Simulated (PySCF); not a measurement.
Curvature of the energy in the electron number along the 6p block, charge +1

Calculated with PySCF 2.14, in aug-cc-pVDZ-PP with ECP60MDF, ECP: one orbital is emptied in steps, and each cell gives the departure of E from the straight line at half an electron, in eV (from a cubic fit). The exact functional gives zero.

```csv
species,orbital,LDA,PBE,r2SCAN,PBE0,BHandHLYP,LC-wPBE,wB97X,UHF
Tl⁺,6s beta,-1.08,-1.07,-0.97,-0.77,-0.51,-0.09,-0.20,0.08
Pb⁺,6p alpha,-0.90,-0.87,-0.79,-0.63,-0.44,-0.03,-0.12,0.06
Bi⁺,6p alpha,-0.97,-0.94,-0.86,-0.68,-0.46,-0.05,-0.14,0.08
Po⁺,6p alpha,-1.04,-1.01,-0.93,-0.73,-0.48,-0.07,-0.15,0.10
At⁺,6p beta,-1.04,-1.01,-0.90,-0.72,-0.49,-0.06,-0.24,0.13
Rn⁺,6p beta,-1.11,-1.07,-0.97,-0.77,-0.50,-0.09,-0.24,0.15
```

Task: How does the mean departure depend on the functional?

Result: LDA -1.02 eV; PBE -1.00 eV; r2SCAN -0.90 eV; PBE0 -0.72 eV; BHandHLYP -0.48 eV; LC-wPBE -0.06 eV; wB97X -0.18 eV; UHF 0.10 eV. Semilocal functionals are convex (delocalisation error), Hartree-Fock is concave or straight, and exact exchange removes curvature roughly in proportion to its share, so among the functionals the range-separated hybrids usually come closest to zero.

No spin-orbit coupling is included.

Cost: 40 of the runs behind this (PySCF) took 0.08 to 5.4 s of wall time each (median 2.4 s), on one thread of Arm Neoverse V1 or Arm Neoverse V2. The hosts were shared with other jobs.
